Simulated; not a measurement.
Computed order of ionisation of meitnerium. At each step one electron was removed from each of the four highest sub-shells of the ion before, moves of one valence electron (up to charge 6) and the configuration listed by NIST were tried, and the lowest configuration was kept. Level of theory: Dirac Kohn-Sham, relativistic LDA (MacDonald-Vosko exchange, VWN5 correlation), spin-unpolarised, spherical densities, finite nucleus; Fermi nuclear charge, rms radius of each element as measured or else 0.836 A^(1/3) + 0.57 fm (a radial shooting solver on a logarithmic mesh with Libxc functionals). Sub-shells are occupied by j as written (lower j first in brackets).

| species | lowest configuration found | NIST configuration | margin to the next tried (eV) | IE (eV) | NIST IE (eV) | kind |
|---|---|---|---|---|---|---|
| Mt | [Rn] 5f14 6d(3/2: 4, 5/2: 3) 7s2 | - | 2.996 | 9.596 | - |  |
| Mt+ | [Rn] 5f14 6d(3/2: 4, 5/2: 2) 7s2 | - | 2.290 | 19.369 | - |  |
| Mt2+ | [Rn] 5f14 6d(3/2: 4, 5/2: 1) 7s2 | - | 1.162 | 30.035 | - |  |
| Mt3+ | [Rn] 5f14 6d(3/2: 4, 5/2: 1) 7s1 | - | 0.165 | 39.237 | - |  |
| Mt4+ | [Rn] 5f14 6d(3/2: 4, 5/2: 1) | same | 1.166 | 51.073 | 50 | theory |
| Mt5+ | [Rn] 5f14 6d(3/2: 4, 5/2: 0) | - | 3.172 | 67.306 | - |  |
| Mt6+ | [Rn] 5f14 6d(3/2: 3, 5/2: 0) | - | 8.127 | 81.237 | - |  |
| Mt7+ | [Rn] 5f14 6d(3/2: 2, 5/2: 0) | same | 41.617 | 95.703 | 94 | theory |
| Mt8+ | [Rn] 5f14 6d(3/2: 1, 5/2: 0) | same | 42.690 | 110.64 | 109 | theory |
| Mt9+ | [Rn] 5f14 | same | 43.781 | 170.90 | 187 | theory |
| Mt10+ | [Hg] 5f14 6p(1/2: 2, 3/2: 3) | [Rn] 5f(5/2: 6, 7/2: 7) lies 13.509 eV higher | 13.509 | 189.07 | 202 | theory |
| Mt11+ | [Hg] 5f14 6p(1/2: 2, 3/2: 2) | differs (not computed) | 15.783 | 207.56 | 236 | theory |
| Mt12+ | [Hg] 5f14 6p(1/2: 2, 3/2: 1) | differs (not computed) | 18.180 | 226.33 | 257 | theory |
| Mt13+ | [Hg] 5f14 6p(1/2: 2, 3/2: 0) | differs (not computed) | 20.713 | 268.74 | 289 | theory |

Reference values: NIST Atomic Spectra Database (exp. = measured, semi-emp. = semi-empirical, theory = theoretical value adopted there). Spin polarisation and multiplet splitting are left out, so open shells lie too high by an amount that depends on their filling.

Beside tabulated values, note that spin-unpolarised runs miss the spin-polarisation part of the exchange energy of open shells.

Cost: 15 timed runs behind this needed 0.14 to 2.6 s of wall time each (median 0.15 s), on one thread (processor not recorded).
